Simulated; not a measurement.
Values are calculated unless marked as measured or tabulated.
Question: The neptunium ion Np48+, 45 electrons, occupied as [Kr] 4d9 (the NIST ground configuration). Level of theory: Dirac Kohn-Sham, PBE, spin-unpolarised, spherical densities, finite nucleus; open shells fill j = l - 1/2 first; Fermi nuclear charge, rms radius 5.7436 fm (a radial shooting solver on a logarithmic mesh with Libxc functionals). Some entries of the table are withheld. Estimate them.

| orbital | occ. | eigenvalue (hartree) | r(max) (bohr) |
|---|---|---|---|
| 1s1/2 | 2 | -4447.482 | 0.007972 |
| 2s1/2 | 2 | -902.4405 | 0.04778 |
| 2p1/2 | 2 | -874.3473 | 0.03397 |
| 2p3/2 | 4 | -725.9360 | 0.04304 |
| 3s1/2 | 2 | -290.1073 | 0.1345 |
| 3p1/2 | 2 | -277.3615 | 0.1244 |
| 3p3/2 | 4 | -242.4593 | 0.1420 |
| 3d3/2 | 4 | -222.3427 | (1) |
| 3d5/2 | 6 | -215.2836 | (2) |
| 4s1/2 | 2 | -127.5297 | (3) |
| 4p1/2 | 2 | -121.7918 | (4) |
| 4p3/2 | 4 | -110.8450 | (5) |
| 4d3/2 | 4 | (6) | 0.2967 |
| 4d5/2 | 5 | (7) | 0.3045 |

Answer: 
(1) 3d3/2 r(max) (bohr): 0.1092
(2) 3d5/2 r(max) (bohr): 0.1138
(3) 4s1/2 r(max) (bohr): 0.2893
(4) 4p1/2 r(max) (bohr): 0.2839
(5) 4p3/2 r(max) (bohr): 0.3131
(6) 4d3/2 eigenvalue (hartree): -101.8995
(7) 4d5/2 eigenvalue (hartree): -99.70968

Time and hardware: the calculation behind this took 0.14 s on one thread (processor not recorded).
